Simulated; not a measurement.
A structure relaxed at PBE0-D4/def2-TZVP, charge 0, multiplicity 1:

Cartesian coordinates in Å:
```
C 1.240 1.765 0.323
C 0.234 1.142 -0.289
B -0.243 -0.299 0.063
N -0.116 -0.799 1.360
C -0.897 -1.233 -1.039
F -0.847 -0.675 -2.314
H 1.796 1.297 1.133
H 1.575 2.756 0.034
H -0.239 1.652 -1.126
H 0.220 -0.237 2.124
H -0.368 -1.734 1.631
H -0.402 -2.211 -1.090
H -1.954 -1.426 -0.810
```

(1) Give its formula and SMILES.

(2) Point group (tolerance 0.08 Å, 0.16 Å for H)?

(3) Summarise the bond lengths by kind.

Answers

(1) C3H7BFN, `C=CB(N)CF`.

(2) C1.

(3) 1 × C–C 1.332 Å; 5 × C–H 1.086 to 1.098 Å; 2 × B–C 1.558 to 1.586 Å; 1 × B–N 1.396 Å; 2 × H–N 1.006 Å; 1 × C–F 1.392 Å.

All numbers were calculated with an electronic-structure code.

Wall time of a run on this molecule (13 atoms): PBE0-D4/def2-TZVP relaxation, 73 s. It ran on 4 threads of Arm Neoverse V1. The host was shared, so the time is rough. The program was a development build.
